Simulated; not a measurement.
An input meant for GaMe2F (C2H6FGa) (charge 0, singlet).

```yaml
crystal:
  periodic: [false, false, false]
  atoms:
    - {symbol: Ga, position_ang: [-0.271553, -0.460380, -0.002741]}
    - {symbol: C, position_ang: [1.680036, -0.712428, -0.000699]}
    - {symbol: H, position_ang: [2.109845, -0.350808, 0.947741]}
    - {symbol: H, position_ang: [2.153266, -0.145000, -0.817816]}
    - {symbol: H, position_ang: [1.921775, -1.778976, -0.114530]}
    - {symbol: C, position_ang: [-1.435917, 1.125943, 0.004728]}
    - {symbol: H, position_ang: [-1.344584, 1.667248, -0.951254]}
    - {symbol: H, position_ang: [-1.154081, 1.822911, 0.809814]}
    - {symbol: H, position_ang: [-2.484198, 0.822546, 0.139020]}
    - {symbol: F, position_ang: [-1.174591, -1.991046, -0.014271]}
basis:
  gaussian: {orbitals: def2-SVPD}
magnetization: {spin_polarized: true, initial_magnetization: 1}
hamiltonian: {xc: {name: wB97X-V}}
output: {forces: true}
```

```sh
$ dft run in.yaml --threads 4 --pin off --events-out ev --progress --plain --max-ram 3916MiB
```

Shortened log:

```
Error: a molecule whose nuclei and cores have a total charge of 58 cannot have a net charge of 0 together with 1 unpaired electrons
```

Question: Something in this input is off. What?

Answer: The number of unpaired electrons doesn't fit the electron count. The input was rejected before any iteration.

The calculation behind this (10 atoms in its input) lasted 0.05 s of wall time on 4 threads of Arm Neoverse V1. The host was shared, so the time is rough. The program was a development build.
